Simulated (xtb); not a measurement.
C2H6AuClS, charge +1, quartet, at the geometry of the source list (GFN-xTB shapes and energies of metal compounds can be far from the true ones) (the quartet is a high-spin excited state, set on purpose: the ground state of this cation of the closed-shell gold(I) complex (Me2S)AuCl is expected to be a doublet).

The xtb input:
```
$ xtb mol.xyz --gfn 0 --chrg 1 --uhf 3 --json

# file mol.xyz
11

Au     1.61860000    -1.58070000     0.01030000
Cl     3.69980000    -2.33190000     0.39400000
C     -0.21670000     0.79500000    -1.33070000
S     -0.54120000    -0.71430000    -0.36290000
C     -0.95800000     0.05260000     1.23660000
H      0.54380000     1.39440000    -0.84120000
H     -1.14600000     1.34890000    -1.42720000
H      0.13020000     0.47760000    -2.30840000
H     -0.14980000     0.69980000     1.56060000
H     -1.09920000    -0.75350000     1.94880000
H     -1.88160000     0.61220000     1.12010000
```

### Question
Give the partial charges in atom order at the level GFN0-xTB (xtb).

### Answer
Au1 -0.05, Cl2 0.10, C3 -0.51, S4 0.37, C5 -0.51, H6 0.26, H7 0.26, H8 0.28, H9 0.26, H10 0.28, H11 0.26

### Question
What is the computed total energy (GFN0-xTB)?

### Answer
-18.0721 Eh
